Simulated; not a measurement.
Program: an electronic-structure code.

input.yaml

```yaml
crystal:
  periodic: [false, false, false]
  atoms:
    - { symbol: Sn, position_ang: [-0.642553, -1.042369, -0.811106] }
    - { symbol: O, position_ang: [1.293344, -0.485503, -0.397292] }
    - { symbol: H, position_ang: [-0.466934, -2.142849, -2.145605] }
    - { symbol: H, position_ang: [-1.308261, -1.875265, 0.54604] }
    - { symbol: H, position_ang: [-1.411221, 0.415911, -1.272762] }
    - { symbol: H, position_ang: [0.772835, 0.518075, 0.844285] }
    - { symbol: O, position_ang: [0.021172, 0.907457, 1.391264] }
    - { symbol: O, position_ang: [-0.198547, 2.170959, 0.701295] }
    - { symbol: H, position_ang: [1.868258, -1.262137, -0.261748] }
    - { symbol: H, position_ang: [0.072008, 2.795819, 1.405628] }
basis:
  gaussian: { orbitals: def2-SVP }
hamiltonian:
  xc: pbe
  dispersion: d4
neb:
  order_check: false
  images: 7
  f_tol: 0.03
  max_iterations: 8
  final_atoms:
    - { symbol: Sn, position_ang: [-0.95500082, -0.66509194, -0.66179316] }
    - { symbol: O, position_ang: [1.54149988, -0.58324173, 0.05156525] }
    - { symbol: H, position_ang: [-0.20591645, -0.79961862, -2.20682871] }
    - { symbol: H, position_ang: [-0.8116737, -2.0231939, 0.41305298] }
    - { symbol: H, position_ang: [-2.66281787, -0.35177926, -0.85351459] }
    - { symbol: H, position_ang: [1.44469561, 0.38330226, 0.29965019] }
    - { symbol: O, position_ang: [-0.82275628, 1.2365253, 0.20500304] }
    - { symbol: O, position_ang: [0.52050248, 1.76300158, 0.4638003] }
    - { symbol: H, position_ang: [1.56150816, -1.04802779, 0.909905] }
    - { symbol: H, position_ang: [0.39006, 2.0882221, 1.3791587] }
  initial_path:
    images:
      - { positions_ang: [[-0.642553, -1.042369, -0.811106], [1.293344, -0.485503, -0.397292], [-0.466934, -2.142849, -2.145605], [-1.308261, -1.875265, 0.54604], [-1.411221, 0.415911, -1.272762], [0.772835, 0.518075, 0.844285], [0.021172, 0.907457, 1.391264], [-0.198547, 2.170959, 0.701295], [1.868258, -1.262137, -0.261748], [0.072008, 2.795819, 1.405628]] }
      - { positions_ang: [[-0.6814725, -0.9781016, -0.76996664], [1.36490312, -0.50433811, -0.41426134], [-0.47624486, -2.08892178, -2.08203198], [-1.33578673, -1.80841497, 0.58545049], [-1.43030025, 0.46500802, -1.2765379], [0.86260659, 0.46378676, 0.72359082], [0.04182202, 0.85847721, 1.29308968], [-0.16945749, 2.14795635, 0.69897344], [1.90526139, -1.25370414, -0.18138216], [-0.0812303, 2.69835025, 1.42307459]] }
      - { positions_ang: [[-0.720392, -0.9138342, -0.72882729], [1.43646225, -0.52317322, -0.43123067], [-0.48555571, -2.03499456, -2.01845896], [-1.36331246, -1.74156493, 0.62486098], [-1.44937949, 0.51410505, -1.28031379], [0.95237817, 0.40949852, 0.60289664], [0.06247205, 0.80949742, 1.19491536], [-0.14036798, 2.12495371, 0.69665187], [1.94226478, -1.24527129, -0.10101632], [-0.23446861, 2.6008815, 1.44052118]] }
      - { positions_ang: [[-0.7593115, -0.8495668, -0.68768793], [1.50802137, -0.54200833, -0.44820001], [-0.49486657, -1.98106735, -1.95488594], [-1.39083819, -1.6747149, 0.66427146], [-1.46845874, 0.56320207, -1.28408969], [1.04214976, 0.35521028, 0.48220246], [0.08312207, 0.76051763, 1.09674104], [-0.11127847, 2.10195106, 0.69433031], [1.97926817, -1.23683843, -0.02065048], [-0.38770691, 2.50341275, 1.45796777]] }
      - { positions_ang: [[-0.798231, -0.7852994, -0.64654857], [1.5795805, -0.56084344, -0.46516934], [-0.50417743, -1.92714013, -1.89131293], [-1.41836392, -1.60786486, 0.70368195], [-1.48753798, 0.6122991, -1.28786558], [1.13192134, 0.30092204, 0.36150828], [0.1037721, 0.71153785, 0.99856672], [-0.08218895, 2.07894841, 0.69200875], [2.01627156, -1.22840557, 0.05971536], [-0.54094521, 2.40594399, 1.47541437]] }
      - { positions_ang: [[-0.83742346, -0.75524753, -0.65035972], [1.57006034, -0.56644301, -0.33598569], [-0.42961218, -1.64525975, -1.97019187], [-1.26669137, -1.71169712, 0.63102471], [-1.78135795, 0.37127951, -1.17927783], [1.21011491, 0.3215171, 0.34604376], [-0.12786, 0.84278471, 0.8001758], [0.0684839, 1.99996171, 0.63495663], [1.90258071, -1.18331113, 0.27226277], [-0.30819391, 2.32651352, 1.45135045]] }
      - { positions_ang: [[-0.87661591, -0.72519567, -0.65417087], [1.56054019, -0.57204258, -0.20680204], [-0.35504694, -1.36337938, -2.04907082], [-1.11501881, -1.81552938, 0.55836747], [-2.07517793, 0.13025992, -1.07069009], [1.28830847, 0.34211215, 0.33057923], [-0.35949209, 0.97403157, 0.60178488], [0.21915676, 1.920975, 0.57790452], [1.78888986, -1.13821668, 0.48481018], [-0.07544261, 2.24708305, 1.42728653]] }
      - { positions_ang: [[-0.91580836, -0.69514381, -0.65798202], [1.55102004, -0.57764216, -0.07761839], [-0.2804817, -1.081499, -2.12794976], [-0.96334626, -1.91936164, 0.48571023], [-2.3689979, -0.11075967, -0.96210234], [1.36650204, 0.36270721, 0.31511471], [-0.59112419, 1.10527844, 0.40339396], [0.36982962, 1.84198829, 0.52085241], [1.67519901, -1.09312224, 0.69735759], [0.1573087, 2.16765258, 1.40322262]] }
      - { positions_ang: [[-0.95500082, -0.66509194, -0.66179316], [1.54149988, -0.58324173, 0.05156525], [-0.20591645, -0.79961862, -2.20682871], [-0.8116737, -2.0231939, 0.41305298], [-2.66281787, -0.35177926, -0.85351459], [1.44469561, 0.38330226, 0.29965019], [-0.82275628, 1.2365253, 0.20500304], [0.52050248, 1.76300158, 0.4638003], [1.56150816, -1.04802779, 0.909905], [0.39006, 2.0882221, 1.3791587]] }
  spring: -5.0
```

Run as:

```bash
$ dft run input.yaml --threads 2 --pin off --max-ram 3072MiB --backend cpu --events-out ev --progress --plain --runs-dir out
```

Question: What does the program answer?

Answer: The program refused the input.

```
Error: invalid value for `neb.spring`: must be finite and > 0; got -5 eV/Å²
```

The PBE-D4/def2-SVP path search behind this (10 atoms in its input) lasted 0.03 s of wall time on 2 threads of Arm Neoverse V1. The host was shared with other jobs. The program was a development build.
